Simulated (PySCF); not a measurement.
I2Zn, singlet, at a GFN2-xTB geometry (such geometries of metal compounds can be far from the true shape) (core potentials on I).

Input for PySCF:
```python
from pyscf import gto, scf, dft

mol = gto.Mole()
mol.atom = '''
    Zn    0.00000000    0.00000000    0.00000000
    I    -0.00000000   -0.00000000   -2.44623139
    I     0.00000000    0.00000000    2.44623139
'''
mol.basis = 'def2-sv(p)'
mol.ecp = {'I': 'def2-sv(p)'}
mol.verbose = 4
mol.build()

mf = dft.RKS(mol)
mf.xc = 'm062x'
mf = mf.density_fit(auxbasis='def2-universal-jkfit')
mf.kernel()
mf.analyze()
```

Problem. What does this run give for the HOMO-LUMO gap, nuclear repulsion energy?

Solution. 
```
Property                       Result
------------------------  -----------
HOMO-LUMO gap                 7.47 eV
nuclear repulsion energy  392.0863 Eh
```
